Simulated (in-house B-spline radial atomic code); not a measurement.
The outermost shell (largest non-relativistic mean radius) with and without relativity; Dirac values are averaged over j. Computed with an all-electron radial atomic-structure program (B-spline basis): non-relativistic Hartree-Fock and Dirac-Hartree-Fock, averages of the configuration (point nuclei without relativity, finite nuclei with it).

```tsv
ion	configuration	outermost shell	radius non-relativistic (bohr)	radius Dirac (bohr)	radius change (%)	level non-relativistic (eV)	level Dirac (eV)	spin-orbit splitting (eV)
He	1s2	1s	0.92727	0.92722	-0.0054038	-24.979	-24.98	-
Mg	[Ne] 3s2	?	?	?	?	?	?	?
As	[Ar] 3d10 4s2 4p3	4p	2.5611	2.5545	-0.25801	-8.983	-8.953	0.2844
Zr	[Kr] 4d2 5s2	5s	4.0777	3.9791	-2.4201	-5.676	-5.859	-
Sn	[Kr] 4d10 5s2 5p2	5p	3.2859	3.2627	-0.70549	-6.764	-6.7147	0.44
Hg	[Xe] 4f14 5d10 6s2	6s	3.3284	2.8434	-14.572	-7.103	-8.9263	-
Bk	[Rn] 5f9 7s2	?	?	?	?	?	?	?
Lr	[Rn] 5f14 7s2 7p1	7p	5.2528	5.2835	0.58434	-4.155	-3.8426	0.96421
Sg	[Rn] 5f14 6d4 7s2	7s	4.1352	3.129	-24.332	-5.664	-8.6771	-
```

Task: Fill in the row of Mg.

Result: outermost shell: 3s; radius non-relativistic (bohr): 3.2529; radius Dirac (bohr): 3.248; radius change (%): -0.15211; level non-relativistic (eV): -6.886; level Dirac (eV): -6.8965.

Task: Fill in the row of Bk.

Result: outermost shell: 7s; radius non-relativistic (bohr): 5.0462; radius Dirac (bohr): 4.2911; radius change (%): -14.963; level non-relativistic (eV): -4.473; level Dirac (eV): -5.3401.

Timing: 18 timed runs behind this took 0.02 to 3.3 s of wall time each (median 0.29 s), on one thread (processor not recorded).
